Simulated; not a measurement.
C₂H₉InN, that is [In(NMe2)H3]- with one electron fewer. The state is a doublet with charge 0. Geometry PBE0-D4/def2-SVPD, that of the charge -1 singlet; atoms count from 1.

```xyz
13

In    1.128    0.731   -1.350
N    -0.094   -0.467   -0.020
C    -1.494   -0.199   -0.027
C     0.391   -0.634    1.310
H    -2.079   -1.025    0.445
H    -1.868   -0.085   -1.058
H    -1.789    0.731    0.528
H     1.471   -0.857    1.310
H     0.245    0.261    1.971
H    -0.118   -1.477    1.836
H     0.352    0.591   -2.944
H     2.754    0.017   -1.258
H     1.104    2.415   -0.741
```

In the def2 sets In takes a core potential; there is no spin–orbit coupling.

Estimate the Mulliken populations from the PBE0/def2-TZVPD orbitals of the program.


```csv
atom,charge (e),spin (α − β)
In1,0.28,-0.01
N2,0.10,0.83
C3,-0.65,-0.05
C4,-0.65,-0.05
H5,0.25,0.04
H6,0.22,0.00
H7,0.28,0.06
H8,0.22,0.00
H9,0.28,0.06
H10,0.25,0.04
H11,-0.21,-0.01
H12,-0.21,-0.01
H13,-0.19,0.10
```
Mulliken values and Mayer orders depend strongly on the basis. With diffuse functions, as here, like atoms can get unlike values, and bond orders can come out too low or too high.

Where does the spin sit?

Summed by element: In -0.01, N 0.83, C -0.10, H 0.28, of 1 unpaired in all. Largest on single atoms: N2 0.83, H13 0.10, H7 0.06.

And the Mayer bond orders between bonded heavy atoms (over 0.3)?

In1–N2 0.47 (2.17 Å); N2–C3 0.94 (1.43 Å); N2–C4 0.94 (1.43 Å).
